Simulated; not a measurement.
Start from `CB(C)C=S` and change one atom or group to get `C[B](C)[ZnH]`.

PBE0-D4/def2-TZVP geometries, multiplicity 1. Each molecule was computed in one conformer, which needn't be the lowest.

Scalar relativity is left out up to krypton.

```csv
property,`CB(C)C=S`
HOMO–LUMO gap (PBE/def2-TZVPP) / eV,1.98
LUMO energy (PBE0/def2-TZVPP) / eV,-2.23
HOMO–LUMO gap (B3LYP/def2-TZVPP) / eV,3.69
HOMO energy (ωB97M-V/def2-TZVPP) / eV,-8.52
size of the dipole moment (B3LYP/def2-TZVPP) / D,2.15
size of the dipole moment (ωB97M-V/def2-TZVPP) / D,2.13
```

Problem. Give the same properties after the change, and the shifts. (Estimate.)

Solution. The program gave:
| property | `C[B](C)[ZnH]` | shift |
| --- | --- | --- |
| HOMO–LUMO gap (PBE/def2-TZVPP) / eV | 2.91 | 0.93 |
| LUMO energy (PBE0/def2-TZVPP) / eV | -1.54 | 0.69 |
| HOMO–LUMO gap (B3LYP/def2-TZVPP) / eV | 4.47 | 0.78 |
| HOMO energy (ωB97M-V/def2-TZVPP) / eV | -8.49 | 0.03 |
| size of the dipole moment (B3LYP/def2-TZVPP) / D | 1.42 | -0.73 |
| size of the dipole moment (ωB97M-V/def2-TZVPP) / D | 1.35 | -0.78 |

With PBE0 the HOMO falls by 0.06 eV and the LUMO rises by 0.69 eV, so the gap widens by about 0.75 eV. PBE moves the HOMO by -0.21 eV and ωB97M-V by 0.03 eV. Dipoles are sizes alone; their direction can turn.

B3LYP here is the variant with VWN-RPA as its local correlation; programs differ in this.

Positive LUMOs are unbound, so they and the gaps depend on the basis.

Wall-clock times of runs on species here (11 to 12 atoms): PBE0-D4/def2-TZVPP single point (2 runs), 2.7 to 3.1 s each; B97M-V/def2-TZVPP single point, 5.5 s; wB97M-V/def2-TZVPP single point (2 runs), 11 to 12 s each; PBE0-D4/def2-TZVP relaxation (2 runs), 18 s to 3.9 min each; PBE0-D4/def2-TZVP vibrational analysis, 2.2 min. They ran on 4 threads of Arm Neoverse V1 or Arm Neoverse V2 (where recorded). Some hosts were shared, and the program was a development build.
